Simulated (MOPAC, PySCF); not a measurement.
C6H18InN3, SMILES `[N](C)(C)[In]([N](C)C)[N](C)C`, neutral singlet in the gas phase. 

Z-matrix (Å, degrees):
```
In
N 1 2.0332
C 2 1.4352 1 122.88
H 3 1.1012 2 111.44 1 10.94
H 3 1.1108 4 107.09 2 -122.54
H 3 1.1120 4 107.00 5 -113.74
C 2 1.4353 3 113.70 4 -179.66
H 7 1.1012 2 111.34 3 177.74
H 7 1.1106 8 106.85 2 121.98
H 7 1.1124 8 107.34 9 113.75
N 1 2.0332 2 119.89 3 155.90
C 11 1.4352 1 122.92 2 -31.84
H 12 1.1012 11 111.44 1 10.98
H 12 1.1108 13 107.09 11 -122.54
H 12 1.1120 13 107.00 14 -113.73
C 11 1.4353 12 113.70 13 -179.65
H 16 1.1012 11 111.33 12 177.76
H 16 1.1106 17 106.85 11 121.98
H 16 1.1124 17 107.33 18 113.75
N 1 2.0333 2 119.87 3 -31.70
C 20 1.4352 1 122.87 2 155.63
H 21 1.1012 20 111.44 1 11.01
H 21 1.1108 22 107.09 20 -122.54
H 21 1.1120 22 107.00 23 -113.73
C 20 1.4352 21 113.70 22 -179.64
H 25 1.1012 20 111.34 21 177.74
H 25 1.1106 26 106.85 20 121.98
H 25 1.1124 26 107.33 27 113.75
```
Charge 0, multiplicity 1.

All levels are single points at this geometry (PBE0-D3(BJ)/def2-SVP); Pople sets use spherical d functions. Orbital energies aren't observables, and empty levels follow the basis.

PM7 in MOPAC gives dipole (D) = 0.78.

Estimate the dipole (D) from each of these levels: PBE-D3(BJ)/def2-TZVP in PySCF; TPSSh-D3(BJ)/def2-TZVP in PySCF; B3LYP/6-311+G** (LANL2DZ on In) in PySCF; B3LYP/6-31G* (LANL2DZ on In) in PySCF; B3LYP/LANL2DZ in PySCF; BP86/6-31G* (LANL2DZ on In) in PySCF; M06-2X/6-31G* (LANL2DZ on In) in PySCF; PM3 in MOPAC.


```csv
level,dipole (D)
PBE-D3(BJ)/def2-TZVP in PySCF,0.28
TPSSh-D3(BJ)/def2-TZVP in PySCF,0.33
B3LYP/6-311+G** (LANL2DZ on In) in PySCF,0.42
B3LYP/6-31G* (LANL2DZ on In) in PySCF,0.40
B3LYP/LANL2DZ in PySCF,0.62
BP86/6-31G* (LANL2DZ on In) in PySCF,0.32
M06-2X/6-31G* (LANL2DZ on In) in PySCF,0.49
PM3 in MOPAC,0.27
```
